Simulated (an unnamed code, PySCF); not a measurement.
Reaction 3 R1 → P1, each structure at its B3LYP-D3(BJ)/def2-TZVP stationary point, reached from a drawn start (curvature not checked).
R1: H2O (SMILES O), charge 0, multiplicity 1.
P1, H6O3 (SMILES O.O.O) (charge 0, multiplicity 1):
```xyz
9

O     -0.98621    -0.22377     1.24961
H     -1.17009    -0.01078     0.31239
H     -1.47502    -1.02864     1.44515
O      1.58592     0.09478     0.23226
H      0.86611    -0.10971     0.86164
H      2.20383    -0.64104     0.27374
O     -0.61188     0.36156    -1.43898
H     -0.72661     1.24166    -1.81046
H      0.31385     0.31603    -1.12546
```

P less R. No zero-point or thermal terms. One arrangement of each flexible species, with no search for the lowest. No counterpoise correction.

Cores are frozen in the correlated methods.

Programs: the unnamed code with Gaussian orbitals; PySCF for the D3/D4 terms. No computed number here is a measurement.

```tsv
level	reaction energy (kcal/mol)
HF/aug-cc-pVTZ	-9.42
PBE-D4/def2-TZVPPD	-17.29
BLYP/def2-TZVPPD	-13.10
PBE0-D4/def2-TZVPPD	-16.60
BHLYP/def2-TZVPPD	-14.97
wB97X-V/def2-TZVPPD	-15.75
MP2/aug-cc-pVDZ	-16.26
MP2/aug-cc-pVTZ	…
CCSD/aug-cc-pVDZ	…
```

Q: Fill in the missing entries.

A: 
- MP2/aug-cc-pVTZ, reaction energy (kcal/mol): -16.21
- CCSD/aug-cc-pVDZ, reaction energy (kcal/mol): -15.13
